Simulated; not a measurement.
Gas-phase electronic energies from the program, PBE0-D4/def2-TZVP geometries. CCSD(T)/CBS adds triple-zeta CCSD(T) − MP2 to the extrapolated MP2 energy (def2 sets, frozen cores). Functionals use def2-TZVPP. Each species was taken in one conformer, which may not be the lowest.

`CC1CC1` + `BNCO` → `BNCOC` + `C1CC1`  (substitution at a C–C bond)

`CC1CC1`:

```xyz
12

C     1.068    0.996    0.156
C    -0.174    0.347   -0.382
C    -1.074   -0.424    0.533
C    -0.252   -1.144   -0.495
H     1.820    1.130   -0.626
H     0.851    1.979    0.585
H     1.514    0.382    0.943
H    -0.673    0.902   -1.171
H    -2.145   -0.364    0.381
H    -0.774   -0.512    1.571
H     0.601   -1.716   -0.148
H    -0.761   -1.575   -1.348
```

`BNCO`:

Z-matrix (Å, degrees):
```
C
N 1 1.438
O 1 1.402 2 112.7
H 1 1.095 2 107.2 3 -123.9
H 1 1.093 2 110.7 3 117.5
B 2 1.387 1 126.3 3 115.7
H 2 1.010 1 113.3 3 -62.8
H 3 0.962 1 107.9 2 -61.5
H 6 1.198 2 118.5 1 0.6
H 6 1.196 2 119.2 1 -179.3
```

`BNCOC`:

Cartesian coordinates in Å:
```
B -1.617 -1.248 1.355
N -0.315 -1.026 0.933
C 0.186 0.172 0.347
O 0.486 -0.062 -1.004
C 1.055 1.063 -1.617
H -1.903 -2.316 1.812
H -2.412 -0.357 1.261
H 0.368 -1.768 0.981
H -0.578 0.953 0.449
H 1.099 0.509 0.867
H 1.269 0.797 -2.652
H 0.369 1.921 -1.606
H 1.992 1.363 -1.126
```

`C1CC1`:

Z-matrix (Å, degrees):
```
C
C 1 1.497
C 1 1.497 2 60.0
H 1 1.083 2 118.0 3 107.9
H 1 1.083 2 118.0 3 -107.9
H 2 1.083 1 118.0 3 -107.9
H 2 1.083 1 118.0 3 107.9
H 3 1.083 1 118.0 2 107.9
H 3 1.083 1 118.0 2 -107.9
```

```json
{"level": "r2SCAN-D4", "ΔE (kcal/mol)": "12.5"}
{"level": "CCSD/def2-TZVPP", "ΔE (kcal/mol)": "12.8"}
```

(1) What does CCSD(T)/CBS give? (An estimate is asked.)

Largest T1 diagnostic among the species: 0.012.

Results:

(1) Computed: +13.6 kcal/mol. The listed levels differ from it by -1.1, -0.8 kcal/mol.

In def2-TZVPP, CCSD(T) changes the Hartree–Fock value by +2.4 kcal/mol (the triples alone add +0.2 kcal/mol) and MP2 changes it by +3.5 kcal/mol.

CCSD(T)/CBS has its own doubt, a few kJ/mol and more with outer-core shells, so smaller differences from it don't rank the levels.

Wall times of runs on species here (9 to 13 atoms): PBE0-D4/def2-TZVPP single point (4 runs), 2.3 to 3.6 s each on 2 to 4 threads; r2SCAN-D4/def2-TZVPP single point (4 runs), 4.1 to 7.5 s each on 2 to 4 threads; PBE0-D4/def2-TZVP relaxation (4 runs), 9.5 to 35 s each on 2 to 4 threads; PBE0-D4/def2-TZVP vibrational analysis (3 runs), 75 s to 3.2 min each on 2 threads; CCSD(T)/def2-TZVPP single point (4 runs), 32 s to 8 min each on 2 to 4 threads. The processor was Arm Neoverse V1 (where recorded). Some hosts were shared, and the program was a development build.
